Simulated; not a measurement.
The numbers below are computed, except where a source is named.
Q: The curium ion Cm3+, [Rn] 5f7. Code: a radial shooting solver on a logarithmic mesh with Libxc functionals. Model: non-relativistic Kohn-Sham, r2SCAN, spin-polarised, spherical densities, point nucleus; meta-GGA in the generalised Kohn-Sham scheme. Every spin shell is full or empty, so the densities are truly spherical. Functionals are evaluated on that one density, not self-consistently. Rank these exchange functionals by their error against the exact value of the orbitals, and give that value: LDA, B88, PBEsol, PW91, PW86, WC, AM05, EV93, TPSS, SCAN, r2SCAN, MVS.

A: Exact: -462.004 hartree. From best to worst, with 100 (|E| - |E exact|)/|E exact| (equal figures are ties): SCAN 0.00, PW91 +0.02, B88 +0.04, MVS +0.04, r2SCAN -0.23, PW86 -0.47, TPSS -0.49, EV93 -0.57, WC -0.59, PBEsol -1.69, AM05 -3.36, LDA -3.52.

The run behind this needed 0.29 s (wall time) on one thread (processor not recorded).
